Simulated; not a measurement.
Basis-set series for CH4BrNSi, SMILES `C=N[SiH2]Br`. Total charge 0; spin multiplicity 1. All single points use the PBE0-D4/def2-TZVP geometry. It is one conformer, not always the lowest.

```json
{"functional": "PBE0-D4", "basis": "def2-SVP", "functions": "98", "energy (Eh)": "-2957.93877", "HOMO (eV)": "-7.47", "LUMO (eV)": "-1.28"}
{"functional": "PBE0-D4", "basis": "def2-TZVPP", "functions": "208", "energy (Eh)": "-2958.46557", "HOMO (eV)": "-7.58", "LUMO (eV)": "-1.44"}
{"functional": "ωB97M-V", "basis": "def2-SVP", "functions": "98", "energy (Eh)": "-2958.26020", "HOMO (eV)": "-9.78", "LUMO (eV)": "1.01"}
{"functional": "ωB97M-V", "basis": "def2-TZVPP", "functions": "208", "energy (Eh)": "-2958.79073", "HOMO (eV)": "-9.92", "LUMO (eV)": "0.76"}
```

Q: Give the rows for def2-QZVPP. (Best estimate.)

A: Computed: 
```json
{"functional": "PBE0-D4", "basis": "def2-QZVPP", "functions": "393", "energy (Eh)": "-2958.53369", "HOMO (eV)": "-7.61", "LUMO (eV)": "-1.48"}
{"functional": "ωB97M-V", "basis": "def2-QZVPP", "functions": "393", "energy (Eh)": "-2958.85591", "HOMO (eV)": "-9.94", "LUMO (eV)": "0.66"}
```

Positive LUMOs are unbound and depend on the basis. Scalar relativity is left out up to krypton.

Wall-clock times of runs on this molecule (8 atoms): PBE0-D4/def2-SVP single point, 0.85 s; PBE0-D4/def2-QZVPP single point, 4.8 s; wB97M-V/def2-TZVPP single point, 7.5 s; PBE0-D4/def2-TZVP vibrational analysis, 72 s. They ran on 4 threads of Arm Neoverse V2. The hosts were shared, and the program was a development build.
